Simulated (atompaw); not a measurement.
**Reading a pseudo-wave (protactinium (Pa))**

Columns: radius, all-electron u(r) and pseudo u(r) of the 7p shell (level -1.01 eV) of protactinium in the configuration [Xe] 4f14 5d10 5f2 6s2 6p6 6d2 7s1 7p0; PBEsol, scalar-relativistic, PAW (atompaw) scheme, atompaw 4.2.0.5.

```tsv
r (bohr)	all-electron	pseudo
0.115	0.0529	-0.0092
0.231	-0.0622	-0.0364
0.346	-0.0418	-0.0785
0.462	0.0558	-0.1327
0.577	0.1082	-0.1931
0.692	0.0974	-0.2551
0.808	0.0455	-0.3138
0.923	-0.0204	-0.3633
1.038	-0.0826	-0.4003
1.154	-0.1322	-0.4222
1.269	-0.1650	-0.4270
1.385	-0.1817	-0.4151
1.500	-0.1839	-0.3878
1.615	-0.1743	-0.3477
1.731	-0.1551	-0.2972
1.846	-0.1292	-0.2409
1.962	-0.0981	-0.1812
2.077	-0.0642	-0.1222
2.192	-0.0285	-0.0660
2.308	0.0082	-0.0135
2.423	0.0444	0.0334
2.538	0.0799	0.0753
2.654	0.1144	0.1131
2.769	0.1472	0.1470
2.885	0.1785	0.1785
3.000	0.2077	0.2077
```

(1) How many radial nodes do the two functions have?

(2) Is the pseudo-wave norm-conserving?

Results:

(1) The all-electron 7p function has n − l − 1 = 5 (the table is too coarse to show those close to the nucleus); the pseudo-wave has 1, since 1 lower shell of the same l stays in the valence.

(2) No, it belongs to a PAW set: the norm inside the radius is not constrained, and the difference is carried by the augmentation charge.

Cost: the atompaw run behind this needed 13 s of wall time on one thread (processor not recorded).
